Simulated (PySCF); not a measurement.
One molecule, one basis, several functionals.

C₃H₆BFSe.
SMILES: `FB[C@H]1CC[Se]1`

Torsions of this conformer, `[F:1][BH:2][C@H:3]1[CH2:4][CH2:5][Se:6]1`: F1–B2–C3–C4 9°.

PySCF, pcSseg-1 basis, density fitting, gas phase, PBE0-D3(BJ)/def2-SVP geometry. One functional is left out:

```tsv
functional	exact exchange (%)	HOMO energy (eV)	LUMO energy (eV)	dipole moment (D)
B97-D	0	-5.64	-1.92	2.320
BLYP	0	-5.49	-1.85	2.306
BP86	0	-5.79	-2.11	2.345
LDA	0	-5.82	-2.23	2.412
OPBE	0	-5.72	-1.91	2.367
PBE	0	-5.69	-2.01	2.350
B3LYP	20	-6.57	-1.26	2.329
PBE0	25	-6.83	-1.07	2.376
mPW1PW91	25	-6.86	-1.08	2.371
BHandHLYP	50	-7.79	0.01	2.357
```

Problem. Predict the row of B97-2 (21 % exact exchange) by straight lines through the other rows, and check it.

Solution. 
```json
{"property": "HOMO energy (eV)", "line": "-6.61", "computed": "-6.59", "computed − line": "+0.02", "B3LYP (20 %), for comparison": "-6.57"}
{"property": "LUMO energy (eV)", "line": "-1.19", "computed": "-1.11", "computed − line": "+0.08", "B3LYP (20 %), for comparison": "-1.26"}
{"property": "dipole moment (D)", "line": "2.356", "computed": "2.358", "computed − line": "+0.002", "B3LYP (20 %), for comparison": "2.329"}
```

Problem. Which of these properties follows the share of exact exchange most closely, and which least?

Solution. Most closely the HOMO energy, least the dipole moment; the correlations over the tabulated rows are HOMO energy -0.992, LUMO energy 0.987, dipole moment 0.148. The HOMO energy moves by -0.431 eV for every 10 %. Functionals with the same share still differ in their other parts: at 0 % BLYP and LDA differ by 0.33 eV in it.

Cost: 11 timed runs behind this (inputs of 12 atoms) took 13 to 25 s of wall time each (median 21 s), on one thread of Arm Neoverse V1 or Arm Neoverse V2. Among them: BHandHLYP/pcSseg-1 NMR shielding, 13 s; mPW1PW91/pcSseg-1 NMR shielding, 14 s; B3LYP/pcSseg-1 NMR shielding, 17 s; OPBE/pcSseg-1 NMR shielding, 24 s; BP86/pcSseg-1 NMR shielding, 25 s; PBE/pcSseg-1 NMR shielding, 25 s. Each time covers all that its run computed. The hosts were shared with other jobs, which can slow a run.
